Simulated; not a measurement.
Values are calculated unless marked as measured or tabulated.
The fermium ion Fm45+, 55 electrons, occupied as [Kr] 4d10 4f9 (the NIST ground configuration). Code: a radial shooting solver on a logarithmic mesh with Libxc functionals. Model: Dirac Kohn-Sham, BLYP, spin-unpolarised, spherical densities, finite nucleus; open shells fill j = l - 1/2 first; Fermi nuclear charge, rms radius 5.89 fm (estimated from 0.836 A^(1/3) + 0.57 fm).

Unscreened Slater integrals over Kohn-Sham orbitals (cm^-1). Large and small components are both included.

integral          value
F0(4f7/2,4f7/2)  707940
F2(4f7/2,4f7/2)  377640
F4(4f7/2,4f7/2)  247120
F6(4f7/2,4f7/2)  181030
F0(4f7/2,4f5/2)  713130
F2(4f7/2,4f5/2)  379520
F4(4f7/2,4f5/2)  248140
G2(4f7/2,4f5/2)  374480
G4(4f7/2,4f5/2)  245000
G6(4f7/2,4f5/2)  179460
F0(4f7/2,4d5/2)  673120
F2(4f7/2,4d5/2)  334590
F4(4f7/2,4d5/2)  216940
G1(4f7/2,4d5/2)  340490
G3(4f7/2,4d5/2)  235450
G5(4f7/2,4d5/2)  173130
F0(4f7/2,4d3/2)  684760
F2(4f7/2,4d3/2)  342590
G3(4f7/2,4d3/2)  243980
G5(4f7/2,4d3/2)  178670
F0(4f5/2,4f5/2)  718500
F2(4f5/2,4f5/2)  381620
F4(4f5/2,4f5/2)  249340
F0(4f5/2,4d5/2)  677470
F2(4f5/2,4d5/2)  334390
F4(4f5/2,4d5/2)  216040
G1(4f5/2,4d5/2)  335670
G3(4f5/2,4d5/2)  232240
G5(4f5/2,4d5/2)  170790
F0(4f5/2,4d3/2)  689390
F2(4f5/2,4d3/2)  342700
G1(4f5/2,4d3/2)  356460
G3(4f5/2,4d3/2)  244340
F0(4d5/2,4d5/2)  654250
F2(4d5/2,4d5/2)  332740
F4(4d5/2,4d5/2)  225990
F0(4d5/2,4d3/2)  664370
F2(4d5/2,4d3/2)  336550
G2(4d5/2,4d3/2)  333150
G4(4d5/2,4d3/2)  226400
F0(4d3/2,4d3/2)  675200
F2(4d3/2,4d3/2)  341570

The run behind this took 0.1 s on one thread (processor not recorded).
